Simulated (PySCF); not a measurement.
Species: Cu(SMe2)(SH), C2H7CuS2 (singlet state).
Geometry (PBE0-D3(BJ)/def2-SVP, Å), atoms numbered from 1 in this order:
```
atom  x, y, z in Å
Cu1   -0.6699   -0.3466   -1.6036
S2    -0.6054   -0.3307    0.6090
C3    -0.2842    1.3998    1.0250
C4     0.9926   -1.0754    1.0130
H5     0.5722    1.7892    0.4583
H6    -0.1068    1.4952    2.1057
H7    -1.1858    1.9647    0.7530
H8     1.8032   -0.6022    0.4429
H9     1.1777   -0.9903    2.0932
H10    0.9265   -2.1364    0.7385
S11   -0.6471   -0.3249   -3.7454
H12   -1.8576   -0.9251   -3.8386
```

Method used: PySCF, TDDFT wB97X-D/def2-SVPD, vertical, gas phase, core orbitals frozen in the response.

Ground-to-excited transition dipoles (e·a0, same axes as the geometry; the sign carries no meaning), for the states with f of 0.002 or more among the lowest 8:

```json
{"state": "S1", "E (eV)": "4.616", "μx": "0.284", "μy": "-0.576", "μz": "-0.013"}
{"state": "S3", "E (eV)": "4.925", "μx": "0.116", "μy": "0.036", "μz": "0.681"}
{"state": "S4", "E (eV)": "5.290", "μx": "0.262", "μy": "-0.493", "μz": "-0.018"}
{"state": "S5", "E (eV)": "5.532", "μx": "0.319", "μy": "0.164", "μz": "0.480"}
{"state": "S6", "E (eV)": "5.653", "μx": "0.424", "μy": "0.226", "μz": "-0.608"}
{"state": "S7", "E (eV)": "5.803", "μx": "0.108", "μy": "-0.225", "μz": "0.017"}
{"state": "S8", "E (eV)": "5.904", "μx": "0.158", "μy": "-0.315", "μz": "-0.002"}
```

Q: Work out the oscillator strengths.

A: f = (2/3) ΔE |μ|² with ΔE in hartree (27.2114 eV).

| state | \|μ\|² (au) | \|μ\| (D) | f |
| --- | --- | --- | --- |
| S1 | 0.413 | 1.63 | 0.047 |
| S3 | 0.478 | 1.76 | 0.058 |
| S4 | 0.312 | 1.42 | 0.040 |
| S5 | 0.359 | 1.52 | 0.049 |
| S6 | 0.600 | 1.97 | 0.083 |
| S7 | 0.063 | 0.64 | 0.009 |
| S8 | 0.124 | 0.89 | 0.018 |

Q: Label these states by symmetry in Cs.

A: Polarised normal to the mirror plane, so A″: S1, S4, S7 and S8. Polarised in the mirror plane, so A′: S3, S5 and S6.

Q: What angle do the transition dipoles of S3 and S4 make?

A: |cos θ| = |μa·μb| / (|μa| |μb|) = 0.00, so θ ≈ 90° (taken between 0 and 90°, since the signs are arbitrary).

Q: What peak molar absorption coefficient would the strongest computed level give as a lone Gaussian band 0.3 eV wide at half height?

A: ε(max) = 2.175×10⁸ f / FWHM, with the width in cm⁻¹. S6: 2.175×10⁸ × 0.0831 / 2420 ≈ 7500 L mol⁻¹ cm⁻¹.

The run took 48 s (grids of density and orbitals included) on one thread, Arm Neoverse V2 (aarch64) (shared host), and the process peaked at 0.88 GiB of memory.
